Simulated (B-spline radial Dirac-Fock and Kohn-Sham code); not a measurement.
# Photoabsorption cross section of Fm⁶⁺ by shell

System: fermium as Fm⁶⁺, configuration 1s2 2s2 2p6 3s2 3p6 3d10 4s2 4p6 4d10 4f14 5s2 5p6 5d10 5f8 6s2 6p6.

Method: the independent-particle Dirac-Slater model, thresholds from Dirac-Fock. Computed with an atomic code on a B-spline grid.

Computed thresholds (eV): K 142018.0, L1 27684.9, L2 26741.1, L3 20966.9, M1 7316.8, M2 6886.9, M3 5517.0, M4 4856.2, M5 4596.0, N1 2060.1, N2 1860.6, N3 1485.5, N4 1172.6, N5 1106.0, N6 692.3, N7 674.4, O1 556.8, O2 472.5, O3 376.1, O4 249.7, O5 235.1, O6 96.95, O7 94.55, P1 150.8, P2 120.7, P3 100.7.

```
photon energy (eV)  total (b)  K (%)  L (%)  M (%)  N (%)  O (%)  P (%)
               100  1.874e+07      –      –      –      –  100.0      –
               112  1.446e+07      –      –      –      –   97.3    2.7
               150  4.325e+06      –      –      –      –   90.0   10.0
               300     591900      –      –      –      –   78.4   21.6
               400     851800      –      –      –      –   90.2    9.8
               464     836600      –      –      –      –   91.8    8.2
               775  4.332e+06      –      –      –   85.4   13.8    0.8
              1730  1.377e+06      –      –      –   85.9   13.3    0.8
             40000      10230      –   73.9   19.2    5.3    1.4    0.2
             54300       4643      –   74.3   18.8    5.2    1.4    0.3
             80600       1644      –   74.6   18.6    5.2    1.4    0.3
            100000      927.9      –   74.7   18.5    5.1    1.4    0.3
            152000       1182   74.2   19.3    4.8    1.3    0.4    0.1
            172000      868.5   74.6   19.0    4.7    1.3    0.4    0.1
```

Question: With what power of the photon energy does the total fall between 152000 and 172000 eV?

Answer: As E^-2.49. The non-relativistic Born limit for an s electron far above threshold is E^-3.5; near threshold and at relativistic energies the fall is slower.
